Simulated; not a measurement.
```yaml
crystal:
  periodic: [false, false, false]
  atoms:
    - {symbol: C, position_ang: [-1.489734, -1.656714, 0.852218]}
    - {symbol: N, position_ang: [-1.373118, -0.966521, -0.425010]}
    - {symbol: C, position_ang: [-2.531822, -1.161574, -1.265638]}
    - {symbol: C, position_ang: [-0.800046, 0.320494, -0.395215]}
    - {symbol: C, position_ang: [-1.528619, 1.442105, -0.819010]}
    - {symbol: C, position_ang: [-1.016122, 2.742653, -0.774548]}
    - {symbol: C, position_ang: [0.267687, 2.921564, -0.299021]}
    - {symbol: F, position_ang: [0.800080, 4.146007, -0.252648]}
    - {symbol: C, position_ang: [1.068923, 1.831036, 0.095289]}
    - {symbol: C, position_ang: [2.440438, 2.103246, 0.369015]}
    - {symbol: N, position_ang: [3.565175, 2.346260, 0.560879]}
    - {symbol: C, position_ang: [0.549184, 0.502640, 0.066982]}
    - {symbol: N, position_ang: [1.311169, -0.579126, 0.487602]}
    - {symbol: C, position_ang: [2.262776, -0.485435, 1.576820]}
    - {symbol: C, position_ang: [1.512172, -1.713941, -0.394793]}
    - {symbol: H, position_ang: [-0.570178, -1.528182, 1.436982]}
    - {symbol: H, position_ang: [-2.343619, -1.274785, 1.450671]}
    - {symbol: H, position_ang: [-1.646686, -2.733253, 0.677227]}
    - {symbol: H, position_ang: [-2.355095, -0.738227, -2.265577]}
    - {symbol: H, position_ang: [-3.463120, -0.712074, -0.855376]}
    - {symbol: H, position_ang: [-2.711861, -2.242558, -1.375469]}
    - {symbol: H, position_ang: [-2.558939, 1.305958, -1.152053]}
    - {symbol: H, position_ang: [-1.607411, 3.607106, -1.082599]}
    - {symbol: H, position_ang: [2.241430, -1.436131, 2.140043]}
    - {symbol: H, position_ang: [1.978211, 0.324704, 2.262076]}
    - {symbol: H, position_ang: [3.302439, -0.307501, 1.246700]}
    - {symbol: H, position_ang: [0.680420, -1.789570, -1.105949]}
    - {symbol: H, position_ang: [2.464541, -1.620776, -0.953289]}
    - {symbol: H, position_ang: [1.551728, -2.647406, 0.193690]}
basis:
  gaussian: {orbitals: def2-TZVP}
magnetization: {spin_polarized: true, initial_magnetization: 2}
hamiltonian: {xc: pbe0, dispersion: d4}
scf: {omitted_lower_state_checks: [starts]}
output: {orbitals: {seedname: orbitals}}
```

```sh
$ dft run in.yaml --threads 4 --pin off --events-out ev --progress --plain --max-ram 6963MiB
```

Question: Does this run fit into the memory that it is given?

Answer: No. It has 549 basis functions, and the program plans for 10 GiB where 7 GiB are given.

Run time: the PBE0-D4/def2-TZVP single point behind this (29 atoms in its input) lasted 16 s of wall time on 4 threads of Arm Neoverse V2. The host was shared, so the time is rough. The program was a development build.
